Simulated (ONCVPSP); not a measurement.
## Fe: ONCV pseudisation with PBE, scalar-relativistic reference atom.

ONCVPSP 4.0.1 input, shortened (lines: element, Z, core and valence counts, functional; n l f; lmax; l rc ep ncon nbas qcut; lloc lpopt rc5 dvloc0; l nproj debl; icmod fcfact rcfact), PBE, scalar-relativistic:

```
  Fe 26.00    4    4        4      upf
    1    0    2.00
    2    0    2.00
    2    1    6.00
    3    0    2.00
    3    1    6.00
    3    2    6.00
    4    0    1.75
    4    1    0.25
    2
    0    1.75    0.00    4    7    3.70
    1    1.55    0.00    3    7    7.30
    2    1.55    0.00    4    8    8.60
    2    5    1.55    0.00
    0    2    2.90
    1    2    2.90
    2    0    3.10
    3    3.00    1.35
```

All-electron outer shells of the reference configuration (PBE, scalar-relativistic, ld1.x):

```csv
shell,level (eV),outermost node (bohr),outermost maximum (bohr)
2p,-698.90,–,0.18
3s,-94.48,0.33,0.70
3p,-60.51,0.30,0.72
3d,-7.96,–,0.71
4s,-5.59,1.00,2.41
4p,-1.55,1.10,3.29
```

**Question.** Is a potential produced?

**Answer.** No. ONCVPSP 4.0.1 stopped with "optimize: ERROR ps0norm > uunorm, code will stop": the continuity conditions at rc already need more norm inside rc than the all-electron wave has, so norm conservation cannot be met. It happened in the s channel.

Timing: the ONCVPSP run behind this lasted 0.39 s of wall time on one thread (processor not recorded).
